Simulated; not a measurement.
Values are calculated unless marked as measured or tabulated.
The radon ion Rn6+, 80 electrons, occupied as [Hg].

Code: a radial shooting solver on a logarithmic mesh with Libxc functionals. Model: scalar-relativistic Kohn-Sham, LDA (Slater exchange, VWN5 correlation), spin-polarised, spherical densities, finite nucleus; Fermi nuclear charge, rms radius 5.6915 fm.

Energy parts (Ry):
total: -47054.7099
kinetic: 53904.1719
electron-nucleus: -117620.9059
Hartree: 17472.0863
exchange-correlation: -810.0623

Orbitals (lengths in bohr, moments of r in powers of bohr; r(90%) holds 90 % of the orbital's charge):
1s: occ. 2; eigenvalue (Ry) -7243.216; <1/r> 109.1; r(90%) 0.0277; <r^2> 0.0003157
2s: occ. 2; eigenvalue (Ry) -1323.522; <1/r> 25.68; r(90%) 0.0986; <r^2> 0.004758
2p: occ. 6; eigenvalue (Ry) -1124.089; <1/r> 22.18; r(90%) 0.0948; <r^2> 0.004121
3s: occ. 2; eigenvalue (Ry) -328.5399; <1/r> 9.507; r(90%) 0.240; <r^2> 0.03052
3p: occ. 6; eigenvalue (Ry) -272.1200; <1/r> 8.502; r(90%) 0.248; <r^2> 0.03199
3d: occ. 10; eigenvalue (Ry) -217.8293; <1/r> 7.948; r(90%) 0.233; <r^2> 0.02653
4s: occ. 2; eigenvalue (Ry) -82.23594; <1/r> 4.123; r(90%) 0.511; <r^2> 0.1437
4p: occ. 6; eigenvalue (Ry) -63.74717; <1/r> 3.679; r(90%) 0.552; <r^2> 0.1656
4d: occ. 10; eigenvalue (Ry) -43.38529; <1/r> 3.318; r(90%) 0.592; <r^2> 0.1833
4f: occ. 14; eigenvalue (Ry) -21.17617; <1/r> 2.953; r(90%) 0.638; <r^2> 0.1960
5s: occ. 2; eigenvalue (Ry) -19.99027; <1/r> 1.798; r(90%) 1.09; <r^2> 0.6583
5p: occ. 6; eigenvalue (Ry) -14.54973; <1/r> 1.552; r(90%) 1.24; <r^2> 0.8447
5d: occ. 10; eigenvalue (Ry) -8.50070; <1/r> 1.243; r(90%) 1.55; <r^2> 1.267
6s: occ. 2; eigenvalue (Ry) -6.30120; <1/r> 0.7770; r(90%) 2.36; <r^2> 3.124

The highest occupied level is 6s at -85.732 eV. The electron density at the nucleus is 4.076e+06 e/bohr^3 (large components only). Summed over all electrons, <r^2> = 31.71 bohr^2, which gives a Langevin (diamagnetic) susceptibility term of -25.1 x 10^-6 cm^3/mol.

Run time: the calculation behind this needed 1.6 s on one thread (processor not recorded).
